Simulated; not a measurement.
Results of a calculation; reference values are marked as such.
Species: Ga I. Configuration: [Ar] 3d9.75 4s2 4p1 5p0.25 (fractional occupations, a model configuration).

Level of theory: scalar-relativistic Kohn-Sham, PBEsol, spin-polarised, spherical densities, point nucleus; open shells are filled with parallel spins first (a radial shooting solver on a logarithmic mesh with Libxc functionals).

Energy parts (eV):
part                       energy
total                  -52852.093
kinetic                 53745.778
electron-nucleus      -127310.057
Hartree                 22721.147
exchange-correlation    -2008.961

Orbitals (lengths in bohr, moments of r in powers of bohr; <r^-3> diverges for s and p1/2; r(max) is where P^2 peaks; r(90%) holds 90 % of the orbital's charge):
orbital  occ.  eigenvalue (eV)   r(max)  r(90%)    <1/r>  <r^-3>
1s up       1        -10224.93  0.03180  0.0869    31.28       -
1s down     1        -10224.90  0.03180  0.0869    31.28       -
2s up       1        -1265.300   0.1825   0.337    6.840       -
2s down     1        -1265.114   0.1825   0.337    6.841       -
2p up       3        -1102.282   0.1465   0.312    6.711   889.7
2p down     3        -1102.129   0.1465   0.312    6.712   889.8
3s up       1        -151.6191   0.5644   0.975    2.187       -
3s down     1        -151.2871   0.5645   0.976    2.187       -
3p up       3        -102.4746   0.5664    1.04    2.035   118.4
3p down     3        -102.1422   0.5665    1.04    2.034   118.3
3d up       5         -22.7826   0.5309    1.37    1.664   11.89
3d down  4.75         -22.4182   0.5311    1.37    1.665   11.90
4s up       1         -11.1061    1.867    3.44   0.5748       -
4s down     1         -10.2737    1.850    3.43   0.5799       -
4p up       1          -4.2447    2.411    4.81   0.4212   4.742
4p down     0          -3.3623    2.392    4.93   0.4183   4.742
5p up    0.25          -0.5043    13.22    20.4  0.08435  0.1314

The highest occupied level is 5p up at -0.504 eV. The configuration is held as typed, so some empty levels lie below it. The density falls to 0.001 e/bohr^3 at r = 4.28 bohr. Spin moment in Bohr magnetons: 1.5. Summed over all electrons, <r^2> = 91.53 bohr^2, which gives a Langevin (diamagnetic) susceptibility term of -72.5 x 10^-6 cm^3/mol.

Cost: the run behind this took 0.24 s (wall time) on one thread (processor not recorded).
